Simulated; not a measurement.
Effect of the nuclear size on neutral nobelium, [Rn] 5f14 7s2. Calculated with a radial shooting solver on a logarithmic mesh with Libxc functionals: Dirac Kohn-Sham, exchange-only LDA, spin-unpolarised, spherical densities, finite nucleus; Fermi nuclear charge, rms radius 5.9 fm. The rms radius is varied about that value; shifts are against it.

rms radius (fm)  total energy shift (eV)  density at nucleus (e/bohr^3)  1s1/2 shift (meV)  2s1/2 shift (meV)  5p1/2 shift (meV)  6s1/2 shift (meV)  6p1/2 shift (meV)  7s1/2 shift (meV)  7p1/2 (empty) shift (meV)
5.0554                              -260                      1.614e+07             -97100             -18300              -34.6              -63.9              -1.40              -2.36                       1.48
5.4152                              -150                      1.535e+07             -56200             -10600              -20.1              -37.0             -0.819              -1.36                      0.855
5.8989                                 0                      1.443e+07              0.000              0.000              0.000              0.000              0.000              0.000                      0.000
6.1054                              65.3                      1.407e+07              24400               4600               8.74               16.0              0.360              0.591                     -0.371
6.7306                               267                       1.31e+07              99600              18800               35.8               65.5               1.49               2.41                      -1.51

Slopes of the eigenvalues against <r^2> in GHz/fm^2, as finite differences over the two radii next to the reference (eigenvalue slopes, not the field-shift constants of lines): 1s1/2 2450000, 2s1/2 462000, 5p1/2 876, 6s1/2 1610, 6p1/2 35.9, 7s1/2 59.4, 7p1/2 (empty) -37.3.

Cost: 5 timed runs behind this needed 0.25 to 0.26 s of wall time each (median 0.26 s), on one thread (processor not recorded).
